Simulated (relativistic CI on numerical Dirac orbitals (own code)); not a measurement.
Level scheme of Cf31+

Method of calculation: Dirac-Coulomb-Breit CI, KLI orbitals optimised for each configuration, QED by a radiative potential, unscaled Slater integrals (own radial code, finite nucleus).

CI space (outside the closed core [Kr] 4d10): 4f14 5s2 5p5, 4f14 5s 5p6, 4f14 5s2 5p4 5d, 4f14 5s 5p5 5d, 4f14 5s2 5p4 5f, 4f14 5s2 5p4 5g, 4f14 5s 5p5 5f, 4f13 5s2 5p6, 4f14 5p6 5d, 4f14 5s2 5p4 6s, 4f14 5s 5p4 5d2, 4f14 5s 5p5 5g, 4f14 5s2 5p3 5d 5f, 4f14 5s2 5p4 6p, 4f14 5p6 5f, 4f14 5p6 6s, 4f13 5s2 5p5 5d, 4f14 5s 5p4 5d 6s, 4f14 5s 5p5 6s, 4f14 5s2 5p4 6d, 4f14 5s2 5p3 5f 6s, 4f14 5p6 5g, 4f14 5s 5p5 6p, 4f14 5s2 5p4 6f, 4f14 5s2 5p3 5d2, 4f14 5s2 5p2 5d3, 4f14 5s 5p3 5d3, 4f14 5s2 5p2 5d2 5f, 4f14 5s2 5p2 5d2 5g, 4f14 5s 5p3 5d2 5f, 4f14 5s2 5p3 6s2, 4f14 5s2 5p2 5d 6s2, 4f14 5s 5p3 5d 6s2, 4f14 5s2 5p2 5f 6s2, 4f14 5s2 5p2 5g 6s2, 4f14 5s 5p3 5f 6s2. Double excitations out of closed p, d and f shells are left out; levels of such configurations are missing from the list, as are those of other unlisted configurations, and high levels can miss mixing partners. These lack a partner that the ground configuration has and come out too high: 4f14 5s2 5p4 6s, 4f14 5s 5p5 5g, 4f14 5s2 5p4 6p, 4f13 5s2 5p5 5d, 4f14 5s 5p5 6s.

The lowest level is 4f14 5s2 5p5 2P°_3/2, with 99 % of that term; Hund's rules for 4f14 5s2 5p5 give 2P° with J = 3/2, in agreement.

| No. | Configuration | Term | J | E (cm⁻¹) | % | Next component (%) | Landé g | Lifetime (s) |
| --- | --- | --- | --- | --- | --- | --- | --- | --- |
| 1 | 4f14 5s2 5p5 | 2P° | 3/2 | 0 | 99 | 1 4f14 5s2 5p3 5d2 2P° | 1.331 |  |
| 2 | 4f14 5s2 5p5 | 2P° | 1/2 | 830083 | 99 | 1 4f14 5s2 5p3 5d2 2P° | 0.661 | 8.49e-08 |
| 3 | 4f14 5s2 5p4 5d | 4D | 3/2 | 945855 | 35 | 33 2D | 1.181 | 2.67e-10 |
| 4 | 4f14 5s2 5p4 5d | 4D | 5/2 | 961197 | 40 | 21 2F | 1.198 | 3.04e-10 |
| 5 | 4f14 5s2 5p4 5d | 4P | 1/2 | 962890 | 48 | 29 2P | 1.658 | 3.23e-11 |
| 6 | 4f14 5s2 5p4 5d | 2F | 7/2 | 973861 | 34 | 30 4F | 1.119 | 9.09e-03 |
| 7 | 4f14 5s2 5p4 5d | 2D | 3/2 | 1021185 | 64 | 18 4F | 0.849 | 5.96e-10 |
| 8 | 4f14 5s2 5p4 5d | 2F | 7/2 | 1096663 | 48 | 41 4D | 1.250 | 2.83e-05 |
| 9 | 4f14 5s2 5p4 5d | 4F | 9/2 | 1102543 | 68 | 31 2G | 1.261 | 4.10e-05 |
| 10 | 4f14 5s2 5p4 5d | 2P | 1/2 | 1119587 | 54 | 23 2S | 1.262 | 1.00e-11 |
| 11 | 4f14 5s2 5p4 5d | 2D | 5/2 | 1176226 | 54 | 21 4P | 1.214 | 5.08e-09 |
| 12 | 4f14 5s2 5p4 5d | 2P | 3/2 | 1207124 | 38 | 33 2D | 1.195 | 1.71e-12 |
| 13 | 4f14 5s2 5p4 5d | 2D | 5/2 | 1228123 | 53 | 17 2F | 1.168 | 1.17e-12 |
| 14 | 4f14 5s 5p6 | 2S | 1/2 | 1517971 | 85 | 8 4f14 5s2 5p4 5d 4P | 2.005 | 1.05e-12 |
| 15 | 4f14 5s2 5p4 5d | 4D | 1/2 | 1747218 | 80 | 16 2P | 0.188 | 5.80e-11 |
| 16 | 4f14 5s2 5p4 5d | 4D | 3/2 | 1774788 | 33 | 31 4F | 0.956 | 2.20e-10 |
| 17 | 4f14 5s2 5p4 5d | 4F | 5/2 | 1796350 | 48 | 36 2F | 0.990 | 1.72e-11 |
| 18 | 4f14 5s2 5p4 5d | 2G | 7/2 | 1802939 | 59 | 25 2F | 1.008 | 1.52e-07 |
| 19 | 4f14 5s2 5p4 5d | 2D | 5/2 | 1890855 | 50 | 24 2F | 1.145 | 3.93e-13 |
| 20 | 4f14 5s2 5p4 5d | 2P | 3/2 | 1891730 | 47 | 24 4P | 1.261 | 4.36e-13 |
| 21 | 4f14 5s2 5p4 5d | 2S | 1/2 | 1892160 | 37 | 28 2P | 1.799 | 3.00e-13 |
| 22 | 4f14 5s2 5p4 5d | 4D | 7/2 | 1911051 | 44 | 38 4F | 1.303 | 9.27e-08 |
| 23 | 4f14 5s2 5p4 5d | 2P | 3/2 | 1933976 | 49 | 17 4P | 1.266 | 2.48e-11 |
| 24 | 4f14 5s2 5p3 5d2 | 4F° | 3/2 | 1935715 | 29 | 25 2D° | 0.879 | 4.00e-11 |
| 25 | 4f14 5s2 5p4 5d | 2F | 5/2 | 1944327 | 47 | 20 4P | 1.133 | 2.53e-08 |
| 26 | 4f14 5s2 5p4 5d | 2G | 9/2 | 1945098 | 68 | 31 4F | 1.179 | 1.50e-07 |
| 27 | 4f14 5s2 5p3 5d2 | 4D° | 1/2 | 1952530 | 46 | 24 2P° | 0.189 | 1.64e-11 |
| 28 | 4f14 5s2 5p3 5d2 | 4F° | 5/2 | 1952757 | 25 | 20 2F° | 0.992 | 3.26e-11 |
| 29 | 4f14 5s2 5p3 5d2 | 2G° | 7/2 | 1960740 | 22 | 20 2F° | 1.065 | 9.91e-11 |
| 30 | 4f14 5s2 5p4 5d | 2D | 5/2 | 1962343 | 52 | 28 4P | 1.252 | 7.62e-11 |

Energies count from the lowest computed level; ° marks odd parity; lifetimes are radiative, by E1, M1, E2, M2, E3 decay to levels of this space only.

The mean weight of the leading LS term, summed over parents, in these 30 levels is 52 %, and that of the leading jj configuration (from the same eigenvectors) 96 %, so jj coupling describes them better and the LS labels are nominal.

At this charge energies of transitions that change n are usually good to better than 1 %, and those within a shell (Δn = 0) to a few per cent.

LS names give the leading component of a level, which can be under half, so a name can repeat, a term be missing and a line seem to break the LS rules.

Cost: the calculation behind this took 18 s on one thread of AMD EPYC 7R43 (Zen 3). The host was shared, so the time is rough.
